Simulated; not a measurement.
Ideal-gas functions of FGeH₅SSi, SMILES `F[SiH2][S][GeH3]` at 500 K and 1 bar, from a frequency run at PBE0-D4/def2-TZVP.

Molar mass 156.8 g/mol, point group C1 (symmetry number 1), electronic degeneracy 1, moments of inertia 103.446, 369.126, 434.493 u Å². Harmonic wavenumbers (cm⁻¹, unscaled): 40, 53, 130, 250, 392, 520, 566, 571, 630, 744, 824, 865, 868, 878, 909, 948, 2161, 2176, 2181, 2245, 2262.

Use S(trans) = R[1.5 ln M + 2.5 ln T − 1.1517]; rotational temperatures θ = 24.2544 K / I; S(rot) = R[ln(√π/σ · √(T³/θAθBθC)) + 1.5]; for each mode x = 1.438777 ν̃/T, S = R[x/(eˣ − 1) − ln(1 − e⁻ˣ)] and H = RT x/(eˣ − 1); 1 cm⁻¹ = 0.0119627 kJ/mol; R = 8.31446 J/(mol·K).

**Question.** By hand: the entropy, in J/(mol·K).

**Answer.** Translation 182.6. Rotation: θ = 0.2345, 0.0657, 0.0558 K, giving 124.1. Vibration, mode by mode: 26.29, 23.96, 16.54, 11.23, 7.74, 5.70, 5.12, 5.06, 4.42, 3.41, 2.85, 2.59, 2.58, 2.52, 2.35, 2.15, 0.12, 0.12, 0.11, 0.10, 0.09, in all 125.0. Electronic 0.0. Sum 431.7 J/(mol·K).

**Question.** By hand: H − E and G − E in kJ/mol, counted from the electronic energy.

**Answer.** Zero-point energy ½ × 20213 × 0.0119627 = 120.9; thermal vibration 29.7; translation, rotation and pV give 4 RT = 16.6. H − E = 167.2 kJ/mol, and G − E = 167.2 − 500 × 431.7/1000 = -48.6 kJ/mol.

Vibration gives 29 % of the entropy, 66.8 J/(mol·K) of it from the modes under 150 cm⁻¹: soft modes count most, and the harmonic formula is weakest for them. The sum counts one conformer and one mirror image; others add a mixing term.

Wall-clock times of runs on this molecule (9 atoms): PBE0-D4/def2-TZVP vibrational analysis, 2.3 min; PBE0-D4/def2-TZVP relaxation, 2.4 min. They ran on 4 threads of Arm Neoverse V1. The hosts were shared, and the program was a development build.
